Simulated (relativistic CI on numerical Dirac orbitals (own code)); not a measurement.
Computed by Dirac-Coulomb-Breit CI, orbitals from a KLI potential per configuration, a model potential for QED, unscaled Slater integrals (own radial code, finite nucleus).

The strongest absorption lines from the ground level of an ion, among the configurations computed and to levels below about 612 eV (vacuum wavelength in Å, gf): 24.150 (6.8), 24.201 (2.7), 24.347 (1.2), 24.512 (5.5), 24.616 (0.82), 24.891 (0.55), 29.104 (0.49), 29.990 (0.35).

**Question.** Which ion is it?
A. Rg⁷⁰⁺
B. Sg⁶⁵⁺
C. Sg⁶⁷⁺
D. Lv⁷⁵⁺

**Answer.** B. Sg⁶⁵⁺ has 41 electrons and the ground level 4s2.4p6.4d5 2D_5/2; the strongest line goes to 4s2.4p6.4d4.4f 2D°_5/2. The pattern of lines fixes the number of electrons, and along that sequence the line energies rise steadily with the charge (about as its square where n changes within one kind of shell, about linearly where n is kept but much faster in heavy ions where fine structure, which grows about as Z⁴, sets the gap, and irregularly where shells cross), which fixes Z. Configurations outside the model, such as inner-shell arrays, can give stronger lines. At this charge energies of transitions that change n are usually good to better than 1 %, and those within a shell (Δn = 0) to a few per cent.

LS names give the leading component of a level, which can be under half, so a name can repeat, a term be missing and a line seem to break the LS rules.

Cost: the calculation behind this took 1.1 s (wall time) on one thread of Intel Xeon Platinum 8375C (Ice Lake). The host was shared, so the time is rough.
